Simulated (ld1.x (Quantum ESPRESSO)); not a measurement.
## osmium RRKJ: all-electron and pseudo phase curves

| Item | Value |
| --- | --- |
| Element | Os (Z = 76) |
| Generator | ld1.x (Quantum ESPRESSO) 7.5 |
| Type | norm-conserving RRKJ (Kleinman–Bylander form) |
| Functional | BP86 |
| Relativity | scalar-relativistic |
| Frozen core | [Xe] 4f14 |
| Valence charge | 8 |
| Reference configuration | 5d7 6s1 6p0 |
| Partial waves | 6p (bound, empty): rc 4.10 bohr; 5d (bound): rc 1.65 bohr; 6s (bound): rc 2.55 bohr |
| Local potential | the s channel |
| Core correction | Bessel-smoothed model core, default radius (core density twice the valence density) |

The phase is arctan(r·u′/u) with u = r·R(r), unwrapped; energies in Ry, scanned from -2 to 5 Ry. A pole is an energy at which the radial function vanishes at the test radius. The pseudo phase is shifted by a multiple of π to meet the all-electron one at the reference energy, and phase errors are pseudo minus all-electron; the curves can meet again beyond the range given. Levels narrower than the energy grid can be missing from the lists of poles.

Problem. For each channel, where are the poles, and over which energies does the pseudopotential scatter like the atom?

Solution.

```tsv
channel	radius (bohr)	reference energy (Ry)	poles, all-electron	poles, pseudo	unbroken range about the reference energy with phases within 0.05 rad	phase error 1 Ry above the reference energy (rad)
s	4.43	-0.41	-0.21, 2.29	-0.21, 2.16	below 0.7	-0.021
p	4.43	-0.08	0.44, 3.15	0.43, 2.86	below 1.2	-0.012
d	4.43	-0.36	-0.32, 1.58, 4.68	-0.32, 1.66	below 0.5	+0.094
```

Phases in the d channel:

| E (Ry) | all-electron | pseudo |
| --- | --- | --- |
| -2.00 | 1.413 | 1.413 |
| -1.52 | 1.390 | 1.390 |
| -1.04 | 1.351 | 1.352 |
| -0.56 | 1.237 | 1.238 |
| -0.08 | -1.867 | -1.865 |
| 0.40 | -2.415 | -2.383 |
| 0.88 | -4.343 | -4.304 |
| 1.36 | -4.653 | -4.635 |
| 1.84 | -4.769 | -4.747 |
| 2.32 | -4.894 | -4.843 |
| 2.80 | -5.390 | -5.045 |
| 3.28 | -7.487 | -6.750 |
| 3.76 | -7.733 | -7.628 |
| 4.24 | -7.811 | -7.759 |
| 4.72 | -7.857 | -7.816 |

Time and hardware: the calculation behind this took 1.9 s on one thread (processor not recorded).
